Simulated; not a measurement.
Input (SVWN5/def2-TZVP):

Input:
```yaml
crystal:
  periodic: [false, false, false]
  atoms:
    - {symbol: Pt, position_ang: [-0.00000000, -0.00000000, -0.01938769]}
    - {symbol: H, position_ang: [0.00000000, 0.00000000, 1.51223965]}
basis:
  gaussian:
    orbitals: def2-TZVP
hamiltonian:
  xc: {name: SVWN5}
magnetization: {spin_polarized: true, initial_magnetization: 1}
relax: {f_tol: 0.003, max_steps: 100}
```

End of the output:

```
these checks for a lower state are left out or cut short: starts, cluster_reference, orbital_swaps, neighbouring_geometries, increment
integrals: 0.01 GiB planned
440 factors; their error is unknown
mean field: 0.11 GiB planned
mean field evaluation 96: about -3257.3089 eV, gradient 9.8e-6 eV
mean field -3257.30885136 eV, -119.7038924044 hartree, gradient 1.5e-5 eV, S^2 0.750369; 1 other end points of the search recorded, 0 dependent functions left out
the calculation of the forces begins
reference -3257.30888172 eV, -119.7038935199 hartree; 10, 9 occupied and 36, 37 virtual orbitals, 440 factors
relax step   2: F+E_penalty+E_count = -3257.30885136 eV  Δ(F+E_penalty+E_count) = -1.061e-3 eV  max|allowed force component| = 9.957e-3 eV/Å  Δτ_max = 0.0052 Å  (57 SCF iters, accepted)
these checks for a lower state are left out or cut short: starts, cluster_reference, orbital_swaps, neighbouring_geometries, increment
integrals: 0.01 GiB planned
440 factors; their error is unknown
mean field: 0.11 GiB planned
mean field -3257.30885366 eV, -119.7038924889 hartree, gradient 1.9e-5 eV, S^2 0.750370; 1 other end points of the search recorded, 0 dependent functions left out
the calculation of the forces begins
reference -3257.30888402 eV, -119.7038936044 hartree; 10, 9 occupied and 36, 37 virtual orbitals, 440 factors
relax step   3: F+E_penalty+E_count = -3257.30885366 eV  Δ(F+E_penalty+E_count) = -2.299e-6 eV  max|allowed force component| = 2.485e-5 eV/Å  Δτ_max = 0.0002 Å  (42 SCF iters, accepted)
integrals: 0.01 GiB planned
440 factors; their error is unknown
mean field: 0.11 GiB planned
mean field evaluation 128: about -3257.2813 eV, gradient 3.2e0 eV
mean field evaluation 160: about -3251.4384 eV, gradient 1.1e-1 eV
mean field evaluation 192: about -3257.0000 eV, gradient 6.3e0 eV
mean field -3257.30885366 eV, -119.7038924889 hartree, gradient 1.9e-5 eV, S^2 0.750370; 11 other end points of the search recorded, 0 dependent functions left out
the calculation of the forces begins
reference -3257.30888402 eV, -119.7038936044 hartree; 10, 9 occupied and 36, 37 virtual orbitals, 440 factors
Total energy: -3257.30888402 eV, -119.7038936044 hartree
Atom 0 at    -0.000000    -0.000000    -0.014377 Å, force    -0.000000     0.000000     0.000025 eV/Å
Atom 1 at     0.000000     0.000000     1.507229 Å, force     0.000000    -0.000000    -0.000025 eV/Å
Dipole moment:    -0.000000     0.000000    -0.166232 e Å
```

The spin state was set by rule; other spins were not relaxed.
